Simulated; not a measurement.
Method: PBE0-D3(BJ)/def2-SVP. No frequencies were computed at this level.

Input:
```yaml
crystal:
  periodic: [false, false, false]
  atoms:
    - { symbol: C, position_ang: [2.723182, 1.533395, 1.306278] }
    - { symbol: O, position_ang: [2.457456, 0.507446, 0.376644] }
    - { symbol: C, position_ang: [1.173546, 0.172152, 0.119862] }
    - { symbol: C, position_ang: [0.059468, 0.768963, 0.706622] }
    - { symbol: C, position_ang: [-1.21178, 0.343103, 0.369056] }
    - { symbol: C, position_ang: [-1.385307, -0.68104, -0.549603] }
    - { symbol: C, position_ang: [-2.768015, -1.114479, -0.930905] }
    - { symbol: F, position_ang: [-3.65411, -0.976249, 0.069537] }
    - { symbol: F, position_ang: [-3.263254, -0.395894, -1.96208] }
    - { symbol: F, position_ang: [-2.828276, -2.398966, -1.316203] }
    - { symbol: C, position_ang: [-0.278296, -1.278971, -1.144665] }
    - { symbol: C, position_ang: [0.987542, -0.856444, -0.810124] }
    - { symbol: H, position_ang: [2.297356, 2.487791, 0.982409] }
    - { symbol: H, position_ang: [3.80772, 1.618256, 1.346115] }
    - { symbol: H, position_ang: [2.343316, 1.281004, 2.300824] }
    - { symbol: H, position_ang: [0.168082, 1.564645, 1.425512] }
    - { symbol: H, position_ang: [-2.072487, 0.806087, 0.826975] }
    - { symbol: H, position_ang: [-0.415855, -2.074203, -1.860695] }
    - { symbol: H, position_ang: [1.859712, -1.306596, -1.255558] }
basis:
  gaussian: { orbitals: def2-svp }
hamiltonian:
  xc: pbe0
  dispersion: d3bj
relax:
  max_steps: 150
```

Output:

```
Functional definition: PBE0
2290 factors; integrals over basis functions are off by at most 3.3e-4 eV
mean field evaluation 1: about -18565.9275 eV, gradient 6.1e1 eV
mean field evaluation 2: about -18565.0245 eV, gradient 6.7e1 eV
mean field evaluation 4: about -18574.1829 eV, gradient 2.7e0 eV
mean field evaluation 8: about -18574.2954 eV, gradient 1.1e-1 eV
mean field evaluation 16: about -18574.2954 eV, gradient 2.5e-5 eV
mean field -18574.29544090 eV, -682.5927673436 hartree, gradient 2.5e-5 eV, S^2 0.000000; 0 other end points of the search recorded, 0 dependent functions left out
reference -18574.29546876 eV, -682.5927683671 hartree; 45, 45 occupied and 158, 158 virtual orbitals, 2290 factors
relax step   1: F+E_penalty+E_count = -18574.74482196 eV  Δ(F+E_penalty+E_count) = +0.000e0 eV  max|allowed force component| = 7.812e-1 eV/Å  Δτ_max = 0.0000 Å  (29 SCF iters, accepted)
these checks for a lower state are left out or cut short: starts, cluster_reference, orbital_swaps, neighbouring_geometries, increment
2290 factors; integrals over basis functions are off by at most 3.4e-4 eV
mean field -18574.33384736 eV, -682.5941787549 hartree, gradient 1.2e-5 eV, S^2 0.000000; 0 other end points of the search recorded, 0 dependent functions left out
reference -18574.33387531 eV, -682.5941797819 hartree; 45, 45 occupied and 158, 158 virtual orbitals, 2290 factors
relax step   2: F+E_penalty+E_count = -18574.78309009 eV  Δ(F+E_penalty+E_count) = -3.827e-2 eV  max|allowed force component| = 2.582e-1 eV/Å  Δτ_max = 0.0243 Å  (32 SCF iters, accepted)
these checks for a lower state are left out or cut short: starts, cluster_reference, orbital_swaps, neighbouring_geometries, increment
2290 factors; integrals over basis functions are off by at most 3.4e-4 eV
mean field evaluation 32: about -18574.3378 eV, gradient 1.2e-5 eV
mean field -18574.33781908 eV, -682.5943247129 hartree, gradient 1.2e-5 eV, S^2 0.000000; 0 other end points of the search recorded, 0 dependent functions left out
reference -18574.33784704 eV, -682.5943257404 hartree; 45, 45 occupied and 158, 158 virtual orbitals, 2290 factors
relax step   3: F+E_penalty+E_count = -18574.78685420 eV  Δ(F+E_penalty+E_count) = -3.764e-3 eV  max|allowed force component| = 4.981e-2 eV/Å  Δτ_max = 0.0085 Å  (33 SCF iters, accepted)
these checks for a lower state are left out or cut short: starts, cluster_reference, orbital_swaps, neighbouring_geometries, increment
2290 factors; integrals over basis functions are off by at most 3.4e-4 eV
mean field -18574.33802568 eV, -682.5943323051 hartree, gradient 1.3e-5 eV, S^2 0.000000; 0 other end points of the search recorded, 0 dependent functions left out
reference -18574.33805364 eV, -682.5943333327 hartree; 45, 45 occupied and 158, 158 virtual orbitals, 2290 factors
relax step   4: F+E_penalty+E_count = -18574.78702879 eV  Δ(F+E_penalty+E_count) = -1.746e-4 eV  max|allowed force component| = 1.307e-2 eV/Å  Δτ_max = 0.0076 Å  (26 SCF iters, accepted)
these checks for a lower state are left out or cut short: starts, cluster_reference, orbital_swaps, neighbouring_geometries, increment
2290 factors; integrals over basis functions are off by at most 3.4e-4 eV
mean field -18574.33808259 eV, -682.5943343966 hartree, gradient 9.1e-6 eV, S^2 0.000000; 0 other end points of the search recorded, 0 dependent functions left out
reference -18574.33811055 eV, -682.5943354242 hartree; 45, 45 occupied and 158, 158 virtual orbitals, 2290 factors
relax step   5: F+E_penalty+E_count = -18574.78707572 eV  Δ(F+E_penalty+E_count) = -4.693e-5 eV  max|allowed force component| = 5.664e-3 eV/Å  Δτ_max = 0.0024 Å  (25 SCF iters, accepted)
2290 factors; integrals over basis functions are off by at most 3.4e-4 eV
mean field -18574.33808259 eV, -682.5943343966 hartree, gradient 9.1e-6 eV, S^2 0.000000; 1 other end points of the search recorded, 0 dependent functions left out
reference -18574.33811055 eV, -682.5943354242 hartree; 45, 45 occupied and 158, 158 virtual orbitals, 2290 factors
Total energy: -18574.78710368 eV, -682.6108356174 hartree
Atom 0 at     2.714769     1.531705     1.295333 Å, force     0.001229     0.003266     0.001312 eV/Å
Atom 1 at     2.457068     0.510043     0.371453 Å, force     0.000244    -0.001980    -0.001139 eV/Å
Atom 2 at     1.183181     0.168201     0.115368 Å, force    -0.003092    -0.003042    -0.000379 eV/Å
Atom 3 at     0.068647     0.768132     0.714647 Å, force     0.000970    -0.002115     0.000192 eV/Å
Atom 4 at    -1.211863     0.335182     0.378412 Å, force    -0.002640     0.001351     0.000597 eV/Å
Atom 5 at    -1.397515    -0.687156    -0.548010 Å, force     0.000924    -0.001057     0.001832 eV/Å
Atom 6 at    -2.781740    -1.107049    -0.941090 Å, force     0.005664     0.001031     0.003182 eV/Å
Atom 7 at    -3.651372    -0.954636     0.063976 Å, force    -0.003433     0.001604     0.001476 eV/Å
Atom 8 at    -3.250373    -0.385021    -1.968741 Å, force     0.000694     0.000952    -0.005195 eV/Å
Atom 9 at    -2.822855    -2.388877    -1.320331 Å, force    -0.001306    -0.004103     0.001123 eV/Å
Atom 10 at    -0.281914    -1.286988    -1.142317 Å, force    -0.003102     0.001939    -0.005204 eV/Å
Atom 11 at     0.995559    -0.865222    -0.815289 Å, force     0.001634     0.001466     0.000850 eV/Å
Atom 12 at     2.275598     2.493009     0.976003 Å, force    -0.000333     0.000099     0.000669 eV/Å
Atom 13 at     3.805264     1.639789     1.347304 Å, force     0.000040     0.000404    -0.000217 eV/Å
Atom 14 at     2.332658     1.281002     2.300374 Å, force     0.000476     0.000330     0.000134 eV/Å
Atom 15 at     0.185799     1.568003     1.445567 Å, force     0.000463    -0.000383     0.000180 eV/Å
Atom 16 at    -2.078749     0.799188     0.853103 Å, force     0.001358    -0.000376     0.000038 eV/Å
Atom 17 at    -0.420832    -2.096482    -1.861496 Å, force     0.001092     0.000645     0.000679 eV/Å
Atom 18 at     1.878671    -1.322822    -1.264267 Å, force    -0.000882    -0.000030    -0.000130 eV/Å
Dipole moment:     0.583490     0.389631     0.358376 e Å
```

Cost: around 100 core-seconds (rough).
